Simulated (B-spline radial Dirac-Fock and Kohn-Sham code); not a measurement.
Method: configuration-average Dirac-Fock orbitals. Computed with a B-spline atomic structure program.

Q: This computed X-ray form factor belongs to an atom or ion in its tabulated ground configuration. Which?

```tsv
sin θ/λ (Å⁻¹)	f₀
0.03	75.891
0.2	71.481
0.33	64.962
0.73	44.014
1.23	29.217
1.6	22.239
2.08	16.721
5.95	5.097
7.74	4.007
```

A: Pa¹⁵⁺, with 76 electrons in [Xe] 4f14 5d8. f₀ tends to the number of electrons as s goes to zero, which the first rows give only roughly, and the rate of fall reflects the nuclear charge, 91.

Q: This computed X-ray form factor belongs to an atom or ion in its tabulated ground configuration. Which?

```tsv
sin θ/λ (Å⁻¹)	f₀
0.05	36.976
0.15	36.781
0.2	36.612
0.4	35.489
0.7	32.708
1.2	26.676
1.4	24.285
3	12.564
5	6.409
```

A: Np⁵⁶⁺, with 37 electrons in [Kr] 4d1. f₀ tends to the number of electrons as s goes to zero, which the first rows give only roughly, and the rate of fall reflects the nuclear charge, 93.

Q: This computed X-ray form factor belongs to an atom or ion in its tabulated ground configuration. Which?

```tsv
sin θ/λ (Å⁻¹)	f₀
0.2	12.888
0.25	12.825
0.45	12.451
0.5	12.329
0.9	11.070
1.1	10.338
1.6	8.563
2.5	6.225
4	3.750
```

A: Te³⁹⁺, with 13 electrons in [Ne] 3s2 3p1. f₀ tends to the number of electrons as s goes to zero, which the first rows give only roughly, and the rate of fall reflects the nuclear charge, 52.

Q: This computed X-ray form factor belongs to an atom or ion in its tabulated ground configuration. Which?

| sin θ/λ (Å⁻¹) | f₀ |
| --- | --- |
| 0.05 | 7.999 |
| 0.25 | 7.985 |
| 1.1 | 7.716 |
| 1.2 | 7.663 |
| 1.8 | 7.271 |
| 2 | 7.114 |
| 2.5 | 6.677 |
| 3.5 | 5.691 |
| 6 | 3.415 |

A: Ir⁶⁹⁺, with 8 electrons in [He] 2s2 2p4. f₀ tends to the number of electrons as s goes to zero, which the first rows give only roughly, and the rate of fall reflects the nuclear charge, 77.
